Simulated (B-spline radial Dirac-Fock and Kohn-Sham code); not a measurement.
**Rn: input and output of one calculation**

ΔSCF core binding energies without Breit or QED terms, calculated with a radial B-spline solver. Keys: rel is the Hamiltonian (dirac, or spin-free x2c and nr, where L3 and M5 stand for the whole 2p and 3d shells), method is hf or an exchange,correlation pair (spin-unpolarised, also for the hole states), nuc the nuclear model, radius_factor scales its radius, rmax is the box in bohr, h the logarithmic mesh step, order the B-spline order, points the quadrature points per cell, c_factor scales the speed of light, and damp, ndamp, maxit and tol steer the iteration. The run stops when the commutator error falls below 10·tol·max(1, Z/10), or the numerical noise floor, and the energy has settled to about 1e-8 Ha; the virial ratio is −V/T.

Input (task.json):

```json
{"items": [{"Z": 86, "q": 0, "cfg": [[1, 0, 2], [2, 0, 2], [2, 1, 6], [3, 0, 2], [3, 1, 6], [3, 2, 10], [4, 0, 2], [4, 1, 6], [4, 2, 10], [4, 3, 14], [5, 0, 2], [5, 1, 6], [5, 2, 10], [6, 0, 2], [6, 1, 6]], "A": 222, "rrms": 5.6915, "do": "settings", "holes": ["K", "L3", "M5"],
  "settings": [{"rel": "dirac", "method": "hf", "nuc": "fermi", "radius_factor": 1.0, "rmax": 45.0, "h": 1.3, "order": 8, "points": 10, "c_factor": 1.0, "maxit": 62, "damp": 0.5, "ndamp": 3, "tol": 1e-08}]}]}
```

Command: `python xray2_run.py task.json out`

Ground-state iterations:

```
iter   energy (Ha)        error
   1   -22041.87999510  9.81e+00
   2   -22137.23242606  3.45e+00
   3   -22143.94826121  1.20e+00
   4   -22144.99552969  4.05e-01
   5   -22145.15370821  1.34e-01
   6   -22145.16777467  1.81e-03
   7   -22145.16784248  3.79e-04
   8   -22145.16784565  2.98e-05
   9   -22145.16784566  2.87e-06
  10   -22145.16784566  1.37e-07
```

The ground state converged in 10 iterations, with total energy -22145.16785 Ha, virial ratio 2.07602 and highest orbital energy -15.44 eV. ΔSCF binding energies: K (1s) 98632.5 eV, L3 (2p3/2) 16073.0 eV, M5 (3d5/2) 3520.3 eV.

Question: One setting is unsound. Which, and why?

Answer: h is too large to resolve the orbitals. With the default settings (Dirac Hartree-Fock): The ground state converged in 11 iterations, with total energy -23601.87330 Ha, virial ratio 1.84456 and highest orbital energy -10.45 eV. ΔSCF binding energies: K (1s) 98979.7 eV, L3 (2p3/2) 14663.6 eV, M5 (3d5/2) 2896.9 eV.
